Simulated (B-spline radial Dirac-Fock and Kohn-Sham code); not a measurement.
Model: Dirac-Fock energy differences between relaxed states, corrected for Breit and QED terms. Program: an atomic code on a B-spline grid. Free neutral atoms.

Q: Order these X-ray lines by photon energy, lowest first.
A. Au Lβ3
B. W Lα2
C. Lu Lγ2
D. Bi Lβ7
E. Pb Lβ15
F. At Lβ5

A: B (8334.4 eV), C (10459.2 eV), A (11611.6 eV), E (12595.9 eV), D (13250.6 eV), F (14170.2 eV).

Values without a named source are computed, but for edge energies of neutral atoms, which are taken from tables.
